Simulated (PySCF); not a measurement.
Static polarisabilities and like-pair C6 coefficients by linear response at CAM-B3LYP/def2-SVPD (PySCF, frozen core in the response, non-relativistic, gas phase), PBE0-D3(BJ)/def2-SVP geometries, one conformer each; atomic units unless stated. Spin–orbit coupling is left out although an atom past zinc is present.

| label | species | α | C6 |
| --- | --- | --- | --- |
| P | `[BH2][GeH2][C]#C` | 68.3 | 1568 |
| Q | `N(/C(C)C)=C\C` | 73.2 | 2240 |
| R | `COP(=O)(OC)OC` | 73.2 | 2564 |
| S | `O=C1CCCCC1(F)F` | 71.2 | 2463 |
| T | `CN1CC1(C)C` | 68.5 | 2084 |
| U | `CCN=C(C)C` | 72.1 | 2202 |

Question: Estimate the unlike-pair coefficients by the rule C6(AB) = 2·C6(AA)·C6(BB) / [C6(AA)·αB/αA + C6(BB)·αA/αB], and compare with the geometric mean, for PQ, PR, PS, RS, RT, RU, ST and SU.

Answer: 
```csv
pair,combination rule,geometric mean,ratio
PQ,1863,1874,0.994
PR,1974,2005,0.985
PS,1932,1965,0.983
RS,2513,2513,1.000
RT,2310,2312,0.999
RU,2372,2376,0.998
ST,2263,2265,0.999
SU,2323,2329,0.998
```

The rule is exact for one-pole polarisabilities and never exceeds the geometric mean; the two meet where both partners have the same effective excitation energy. These unlike-pair values are estimates, not computed integrals.

Run times: 6 timed runs behind this (TDDFT CAM-B3LYP/def2-SVPD; inputs of 9 to 17 atoms) took 50 s to 3.1 min of wall time each (median 90 s), on one thread of Arm Neoverse N1 (where recorded). Some hosts were shared, so the times are rough.
